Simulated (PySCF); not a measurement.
Frontier levels across methods

Species: C2H4Br2OSi.
SMILES with atom numbers: `[Br:1]/[CH:2]=[CH:3]\[O:4][SiH2:5][Br:6]` (hydrogens: H7 on C2; H8 on C3; H9, H10 on Si5)

Structure used (PBE0-D3(BJ)/def2-SVP), in Å, numbered top down from 1:
```xyz
10
C2H4Br2OSi angstrom
Br     0.6375    0.2629   -0.1471
C      1.1204   -1.3253   -1.0247
C      0.2517   -2.2905   -1.3427
O     -1.0622   -2.3406   -1.1274
Si    -2.2540   -1.3685   -0.4590
Br    -4.1107   -2.5411   -0.7604
H      2.1791   -1.4154   -1.2634
H      0.6334   -3.1831   -1.8512
H     -2.0638   -1.2009    1.0008
H     -2.4102   -0.0997   -1.2070
```

Basis pcSseg-1 throughout (PySCF), one geometry. One conformer (not necessarily the lowest) at the PBE0-D3(BJ)/def2-SVP geometry, without solvent, vibrations or thermal averaging. The calculation is non-relativistic, for bromine too.

Task: How do the orbital energies, the gap and the dipole change with the method?

Result: 
| method | kind | HOMO (eV) | LUMO (eV) | gap (eV) | μ (D) | SCF cycles |
| --- | --- | --- | --- | --- | --- | --- |
| BLYP | GGA | -5.66 | -0.88 | 4.78 | 1.59 | 14 |
| B97-D | GGA | -5.84 | -0.97 | 4.87 | 1.66 | 14 |
| PBE | GGA | -5.85 | -1.06 | 4.79 | 1.61 | 14 |
| OPBE | GGA | -5.87 | -0.99 | 4.89 | 1.60 | 14 |
| KT3 | GGA | -5.88 | -1.04 | 4.84 | 1.53 | 14 |
| KT2 | GGA | -5.89 | -1.12 | 4.77 | 1.59 | 14 |
| BP86 | GGA | -5.97 | -1.17 | 4.80 | 1.65 | 14 |
| LDA | LDA | -6.03 | -1.30 | 4.73 | 1.71 | 14 |
| B3LYP | global hybrid | -6.79 | -0.29 | 6.50 | 1.70 | 13 |
| B97-2 | global hybrid | -6.81 | -0.15 | 6.66 | 1.72 | 12 |
| PBE0 | global hybrid | -7.05 | -0.11 | 6.95 | 1.74 | 12 |
| mPW1PW91 | global hybrid | -7.09 | -0.13 | 6.96 | 1.75 | 12 |
| BHandHLYP | global hybrid | -8.06 | 1.04 | 9.10 | 1.84 | 11 |
| CAM-B3LYP | range-separated hybrid | -8.31 | 1.09 | 9.39 | 1.77 | 12 |
| wB97X-D | range-separated hybrid | -8.88 | 1.69 | 10.58 | 1.75 | 12 |
| HF | Hartree–Fock | -9.63 | 3.72 | 13.36 | 2.00 | 11 |
| LC-wPBE | range-separated hybrid | -9.69 | 2.16 | 11.85 | 1.83 | 13 |

The HOMO spans 4.04 eV, from BLYP down to LC-wPBE, and the gap runs from 4.73 eV (LDA) to 13.36 eV (HF). Over the methods BLYP (0 %), B97-D (0 %), PBE (0 %), OPBE (0 %), KT3 (0 %), KT2 (0 %), BP86 (0 %), LDA (0 %), B3LYP (20 %), B97-2 (21 %), PBE0 (25 %), mPW1PW91 (25 %), BHandHLYP (50 %), HF (100 %), a straight line through the gap against the share of exact exchange rises by 0.86 eV for each 10 % (correlation coefficient 1.000). The dipole ranges from 1.53 D (KT3) to 2.00 D (HF). This basis has no diffuse functions.

Cost: 17 timed runs behind this (inputs of 10 atoms) needed 15 to 36 s of wall time each (median 25 s), on one thread of Arm Neoverse V2. Of these: HF/pcSseg-1 NMR shielding, 15 s; mPW1PW91/pcSseg-1 NMR shielding, 21 s; B3LYP/pcSseg-1 NMR shielding, 22 s; KT2/pcSseg-1 NMR shielding, 25 s; KT3/pcSseg-1 NMR shielding, 26 s; LC-wPBE/pcSseg-1 NMR shielding, 36 s. This isn't a like-for-like benchmark. The hosts were shared, so the times are rough.
